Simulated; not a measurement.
Reactions of CH7NSi, SMILES `NC[SiH3]`.

Isolated molecules relaxed with PBE0-D4/def2-TZVP; ΔE leaves out vibrations. CBS: MP2 limit from def2 TZ/QZ plus the TZ coupled-cluster correction, frozen cores. This one scheme is used for every species. Functionals use def2-TZVPP. B3LYP here is the variant with VWN-RPA as its local correlation; programs differ in this. def2 core potentials past Kr. For Hf, Se, Sn outer-core shells are correlated without core-valence functions, which leaves a few kJ/mol of doubt a bond. Scalar relativity is left out up to krypton. Each species was taken in one conformer, which may not be the lowest.

| reaction | MP2/CBS(def2) (kcal/mol) | HF/CBS(def2) (kcal/mol) | B3LYP-D4 (kcal/mol) |
| --- | --- | --- | --- |
| `NC[SiH3]` + `[OH][SnH2][OH]` → `[OH][SnH2][O][SiH3]` + CH₃NH₂ | -28.8 | -34.1 | -28.2 |
| `NC[SiH3]` + `C=C[Si](O)(O)O` → `C=C[Si](O)(O)O[SiH3]` + CH₃NH₂ | -28.5 | -33.7 | -28.7 |
| `NC[SiH3]` + `N[SiH2][SeH]` → `N[SiH2][Se][SiH3]` + CH₃NH₂ | -21.1 | -18.8 | -18.9 |
| `NC[SiH3]` + `NCN` → `NCNCN` + SiH₄ | 7.8 | 5.7 | 6.8 |
| `NC[SiH3]` + `C[O][Hf]([Cl])([Cl])[Cl]` → `[SiH3][O][Hf]([Cl])([Cl])[Cl]` + `CCN` | -43.1 | -44.4 | -39.9 |
| `NC[SiH3]` + `NCF` → `FCN[SiH3]` + CH₃NH₂ | -13.5 | -15.3 | -12.9 |

(1) Give the CCSD(T)/CBS values in the same order. (Best estimate.)

Largest T1 diagnostic: 0.014, for `C[O][Hf]([Cl])([Cl])[Cl]`.

Results:

(1) The program gave: -28.4, -28.0, -19.7, 7.1, -41.8, -12.9 kcal/mol.

Wall-clock times of runs on species here (5 to 15 atoms): PBE0-D4/def2-TZVPP single point (16 runs), 0.45 to 13 s each on 2 to 4 threads, plus one NVIDIA H100 GPU for 2 of the runs; PBE0-D4/def2-TZVP vibrational analysis (13 runs), 9 s to 3.7 min each on 2 to 4 threads, plus one NVIDIA H100 GPU for one of the runs. They ran on various AMD EPYC and Arm Neoverse processors (where recorded). Some hosts and some GPUs were shared with other jobs. The program was a development build.
